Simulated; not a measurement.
Results of a calculation; reference values are marked as such.
Ionisation ladder of mendelevium, from Md88+ to Md100+. Each ion is in the ground configuration listed by NIST, and IE = E(next ion) - E(this ion), with E = 0 for the bare nucleus. Level of theory: Dirac Kohn-Sham, PBE, spin-unpolarised, spherical densities, finite nucleus; open shells fill j = l - 1/2 first; Fermi nuclear charge, rms radius 5.89 fm (estimated from 0.836 A^(1/3) + 0.57 fm) (a radial shooting solver on a logarithmic mesh with Libxc functionals).

| species | configuration | E (hartree) | IE, Delta-SCF (eV) | <r> HOMO (bohr) | IE, NIST (eV) | kind | error (eV) |
|---|---|---|---|---|---|---|---|
| Md88+ | [Ne] 3s2 3p1 | -24391.8166 | 14836.2 | 0.110 | 14800 | theory | +36.2 |
| Md89+ | [Ne] 3s2 | -23846.5977 | 15294.3 | 0.119 | 15200 | theory | +94.3 |
| Md90+ | [Ne] 3s1 | -23284.5409 | 15484.9 | 0.118 | 15400 | theory | +84.9 |
| Md91+ | [Ne] | -22715.4820 | 31096 | 0.0493 | 31000 | theory | +95.8 |
| Md92+ | [He] 2s2 2p5 | -21572.7331 | 31575 | 0.0491 | 31500 | theory | +74.7 |
| Md93+ | [He] 2s2 2p4 | -20412.3855 | 32055 | 0.0489 | 32000 | theory | +54.7 |
| Md94+ | [He] 2s2 2p3 | -19234.3956 | 32535 | 0.0487 | 32500 | theory | +35.3 |
| Md95+ | [He] 2s2 2p2 | -18038.7439 | 39674 | 0.0376 | 39500 | theory | +173.9 |
| Md96+ | [He] 2s2 2p1 | -16580.7567 | 40302 | 0.0374 | 40100 | theory | +201.9 |
| Md97+ | [He] 2s2 | -15099.6906 | 41178 | 0.0470 | 41000 | theory | +178.3 |
| Md98+ | [He] 2s1 | -13586.4147 | 41649 | 0.0469 | 41548 | theory | +100.7 |
| Md99+ | [He] | -12055.8520 | 163092 | 0.0118 | 162066 | theory | +1026.3 |
| Md100+ | 1s1 | -6062.3188 | 164964 | 0.0117 | 164764 | theory | +200.1 |

Reference values: NIST Atomic Spectra Database (exp. = measured, semi-emp. = semi-empirical, theory = theoretical value adopted there). The ionisation energy per charge of the ion left behind rises most, in proportion, at Md99+ ([He]), from 420.69 to 1630.9 eV. Spin polarisation and multiplet splitting are left out, so open shells lie too high by an amount that depends on their filling.

Beside tabulated values, note that spin-unpolarised runs miss the spin-polarisation part of the exchange energy of open shells.

Run times: 13 timed runs behind this needed 0.01 to 0.04 s of wall time each (median 0.03 s), on one thread (processor not recorded).
